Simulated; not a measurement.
Nudged elastic band run: CH₄F₃Si

Input file:

```yaml
crystal:
  periodic: [false, false, false]
  atoms:
    - { symbol: Si, position_ang: [0.000308, -1.1e-05, -0.43346] }
    - { symbol: H, position_ang: [0.000109, -5.9e-05, 1.055932] }
    - { symbol: H, position_ang: [1.40334, 0.000264, -0.92826] }
    - { symbol: H, position_ang: [-0.701331, 1.214881, -0.928503] }
    - { symbol: H, position_ang: [-0.700885, -1.215125, -0.928587] }
    - { symbol: C, position_ang: [-3.9e-05, -6.0e-06, 3.756945] }
    - { symbol: F, position_ang: [-0.679217, -1.057207, 4.15642] }
    - { symbol: F, position_ang: [1.255113, -0.059609, 4.156433] }
    - { symbol: F, position_ang: [-0.575998, 1.116771, 4.156482] }
magnetization:
  spin_polarized: true
  initial_magnetization: 1
basis:
  gaussian: { orbitals: "6-31G*" }
hamiltonian:
  xc: pbe0
  dispersion: d4
neb:
  order_check: false
  images: 9
  f_tol: 0.03
  max_iterations: 60
  final_atoms:
    - { symbol: Si, position_ang: [0.00051574, -4.3e-06, -0.64434089] }
    - { symbol: H, position_ang: [-0.00021925, -1.963e-05, 2.44001011] }
    - { symbol: H, position_ang: [1.42069372, 0.00032894, -1.08793257] }
    - { symbol: H, position_ang: [-0.70994761, 1.22981423, -1.08760393] }
    - { symbol: H, position_ang: [-0.70938394, -1.23012376, -1.08767118] }
    - { symbol: C, position_ang: [-0.00010279, -2.252e-05, 3.53400211] }
    - { symbol: F, position_ang: [-0.67622135, -1.05239535, 3.9990429] }
    - { symbol: F, position_ang: [1.24941273, -0.05941987, 3.9988445] }
    - { symbol: F, position_ang: [-0.57334725, 1.11174126, 3.99905094] }
  initial_path:
    images:
      - { positions_ang: [[0.000308, -1.1e-05, -0.43346], [0.000109, -5.9e-05, 1.055932], [1.40334, 0.000264, -0.92826], [-0.701331, 1.214881, -0.928503], [-0.700885, -1.215125, -0.928587], [-3.9e-05, -6.0e-06, 3.756945], [-0.679217, -1.057207, 4.15642], [1.255113, -0.059609, 4.156433], [-0.575998, 1.116771, 4.156482]] }
      - { positions_ang: [[0.0002458, -8.52e-06, -0.34676796], [8.726e-05, -4.725e-05, 1.18674564], [1.39803121, 0.00021112, -0.83984848], [-0.6986052, 1.2101854, -0.84004186], [-0.69824918, -1.2103794, -0.84010952], [-3.06e-05, -5.12e-06, 3.62955604], [-0.67885318, -1.05676578, 4.0379361], [1.25455115, -0.05952802, 4.03794595], [-0.57577727, 1.11623658, 4.03798608]] }
      - { positions_ang: [[0.0001836, -6.04e-06, -0.26007591], [6.551e-05, -3.55e-05, 1.31755929], [1.39272243, 0.00015824, -0.75143697], [-0.69587939, 1.20548979, -0.75158073], [-0.69561335, -1.20563381, -0.75163204], [-2.221e-05, -4.24e-06, 3.50216709], [-0.67848936, -1.05632457, 3.9194522], [1.2539893, -0.05944703, 3.91945891], [-0.57555654, 1.11570216, 3.91949016]] }
      - { positions_ang: [[0.0001214, -3.57e-06, -0.17338387], [4.377e-05, -2.375e-05, 1.44837293], [1.38741364, 0.00010536, -0.66302545], [-0.69315359, 1.20079419, -0.66311959], [-0.69297753, -1.20088821, -0.66315456], [-1.381e-05, -3.36e-06, 3.37477813], [-0.67812554, -1.05588335, 3.8009683], [1.25342744, -0.05936605, 3.80097186], [-0.57533581, 1.11516775, 3.80099424]] }
      - { positions_ang: [[5.92e-05, -1.09e-06, -0.08669182], [2.203e-05, -1.2e-05, 1.57918658], [1.38210486, 5.248e-05, -0.57461393], [-0.69042778, 1.19609859, -0.57465845], [-0.6903417, -1.19614261, -0.57467708], [-5.41e-06, -2.48e-06, 3.24738918], [-0.67776171, -1.05544214, 3.68248441], [1.25286559, -0.05928507, 3.68248481], [-0.57511507, 1.11463333, 3.68249831]] }
      - { positions_ang: [[-2.99e-06, 1.39e-06, 2.2e-07], [2.8e-07, -2.5e-07, 1.71000022], [1.37679607, -4.0e-07, -0.48620242], [-0.68770198, 1.19140298, -0.48619732], [-0.68770588, -1.19139702, -0.4861996], [2.98e-06, -1.61e-06, 3.12000022], [-0.67739789, -1.05500092, 3.56400051], [1.25230374, -0.05920408, 3.56399777], [-0.57489434, 1.11409891, 3.56400239]] }
      - { positions_ang: [[0.00010075, 2.5e-07, -0.128868], [-4.362e-05, -4.13e-06, 1.8560022], [1.3855756, 6.547e-05, -0.60654845], [-0.6921511, 1.19908523, -0.60647864], [-0.69204149, -1.19914237, -0.60649392], [-1.817e-05, -5.79e-06, 3.2028006], [-0.67716258, -1.05447981, 3.65100899], [1.25172554, -0.05924724, 3.65096711], [-0.57458492, 1.11362738, 3.6510121]] }
      - { positions_ang: [[0.0002045, -8.9e-07, -0.25773622], [-8.753e-05, -8.0e-06, 2.00200418], [1.39435513, 0.00013134, -0.72689448], [-0.69660023, 1.20676748, -0.72675996], [-0.6963771, -1.20688772, -0.72678823], [-3.933e-05, -9.97e-06, 3.28560098], [-0.67692727, -1.0539587, 3.73801746], [1.25114733, -0.0592904, 3.73793646], [-0.57427551, 1.11315585, 3.73802181]] }
      - { positions_ang: [[0.00030825, -2.02e-06, -0.38660445], [-0.00013143, -1.188e-05, 2.14800616], [1.40313466, 0.0001972, -0.84724051], [-0.70104936, 1.21444973, -0.84704128], [-0.70071271, -1.21463307, -0.84708255], [-6.048e-05, -1.415e-05, 3.36840136], [-0.67669197, -1.05343758, 3.82502594], [1.25056913, -0.05933355, 3.82490581], [-0.57396609, 1.11268432, 3.82503152]] }
      - { positions_ang: [[0.000412, -3.16e-06, -0.51547267], [-0.00017534, -1.575e-05, 2.29400814], [1.41191419, 0.00026307, -0.96758654], [-0.70549848, 1.22213198, -0.9673226], [-0.70504833, -1.22237841, -0.96737687], [-8.164e-05, -1.834e-05, 3.45120173], [-0.67645666, -1.05291647, 3.91203442], [1.24999093, -0.05937671, 3.91187515], [-0.57365667, 1.11221279, 3.91204123]] }
      - { positions_ang: [[0.00051574, -4.3e-06, -0.64434089], [-0.00021925, -1.963e-05, 2.44001011], [1.42069372, 0.00032894, -1.08793257], [-0.70994761, 1.22981423, -1.08760393], [-0.70938394, -1.23012376, -1.08767118], [-0.00010279, -2.252e-05, 3.53400211], [-0.67622135, -1.05239535, 3.9990429], [1.24941273, -0.05941987, 3.9988445], [-0.57334725, 1.11174126, 3.99905094]] }
```

Run as:

```bash
$ dft run input.yaml --threads 2 --pin off --max-ram 3072MiB --backend cpu --events-out ev --progress --plain --runs-dir out
```

Output, in part (warnings, iteration lines, the closing report on the highest movable image, with atoms numbered from 0):

```
NEB end point (image 0): max|allowed force component| = 1.027e-2 eV/Å (the criterion of neb.relax_end_points is 1.000e-2)
NEB end point (image 10): max|allowed force component| = 1.420e-2 eV/Å (the criterion of neb.relax_end_points is 1.000e-2)
NEB iter   1: max|band force component| = 3.061e0 eV/Å  barrier→ = 0.2456 eV  barrier← = 0.9400 eV  Δτ_max = 0.1230 Å  (299 SCF iters)
NEB iter   2: max|band force component| = 2.555e0 eV/Å  barrier→ = 0.2105 eV  barrier← = 0.9049 eV  Δτ_max = 0.2000 Å  (269 SCF iters)
NEB iter   3: max|band force component| = 1.425e1 eV/Å  barrier→ = 0.6317 eV  barrier← = 1.3261 eV  Δτ_max = 0.0996 Å  (260 SCF iters)
NEB iter   4: max|band force component| = 2.962e0 eV/Å  barrier→ = 0.1931 eV  barrier← = 0.8875 eV  Δτ_max = 0.1261 Å  (239 SCF iters)
NEB iter   5: max|band force component| = 1.372e0 eV/Å  barrier→ = 0.1643 eV  barrier← = 0.8587 eV  Δτ_max = 0.0360 Å  (247 SCF iters)
NEB iter   6: max|band force component| = 1.780e-1 eV/Å  barrier→ = 0.1562 eV  barrier← = 0.8507 eV  CI = image 4  Δτ_max = 0.1178 Å  (214 SCF iters)
NEB iter   7: max|band force component| = 2.046e-1 eV/Å  barrier→ = 0.1981 eV  barrier← = 0.8925 eV  CI = image 4  Δτ_max = 0.0177 Å  (234 SCF iters)
NEB iter   8: max|band force component| = 1.182e-1 eV/Å  barrier→ = 0.1953 eV  barrier← = 0.8898 eV  CI = image 4  Δτ_max = 0.0066 Å  (212 SCF iters)
NEB iter   9: max|band force component| = 1.870e-2 eV/Å  barrier→ = 0.1953 eV  barrier← = 0.8898 eV  CI = image 4  Δτ_max = 0.0000 Å  (450 SCF iters)
Total energy: -17114.80681192 eV, -628.9575495053 hartree
Atom 0 at     0.000270    -0.000004    -0.028110 Å, force    -0.000002    -0.000001     0.012407 eV/Å
Atom 1 at     0.000071    -0.000067     1.578318 Å, force     0.000005    -0.000005    -0.022154 eV/Å
Atom 2 at     1.408385     0.001589    -0.509884 Å, force     0.002973     0.000257    -0.000986 eV/Å
Atom 3 at    -0.705046     1.218635    -0.510133 Å, force    -0.001703     0.002436    -0.000967 eV/Å
Atom 4 at    -0.702322    -1.220171    -0.510247 Å, force    -0.001258    -0.002690    -0.000973 eV/Å
Atom 5 at     0.000009    -0.000043     3.194116 Å, force     0.000020     0.000013     0.007450 eV/Å
Atom 6 at    -0.679246    -1.054592     3.616514 Å, force    -0.004335    -0.006172     0.001759 eV/Å
Atom 7 at     1.252929    -0.060978     3.616454 Å, force     0.007488    -0.000640     0.001721 eV/Å
Atom 8 at    -0.573650     1.115529     3.616374 Å, force    -0.003188     0.006802     0.001743 eV/Å
Dipole moment:    -0.000003    -0.000010    -0.134683 e Å
```

The run converged. A vibrational analysis at the climbing image gives one clearly imaginary mode, 818i cm⁻¹, and a faint second one (40i cm⁻¹) that may be numerical noise or a soft torsion: probably a first-order saddle point.

Final band (atoms are numbered from 1 in the order of the input):

```tsv
image	path coordinate (Å)	energy (eV)	Si1–H2 (Å)	H2–C6 (Å)
0	0.00	0.000	1.49	2.70
1	0.37	0.008	1.49	2.46
2	0.74	0.039	1.49	2.21
3	1.11	0.106	1.50	1.96
4	1.48	0.195	1.61	1.62
5	1.79	-0.246	1.95	1.24
6	2.10	-0.561	2.29	1.11
7	2.41	-0.633	2.49	1.10
8	2.72	-0.671	2.68	1.10
9	3.03	-0.689	2.88	1.09
10	3.34	-0.694	3.08	1.09
```

Run time: 4.5 min on 2 threads of Arm Neoverse V1 (shared host), peak memory 0.26 GiB.
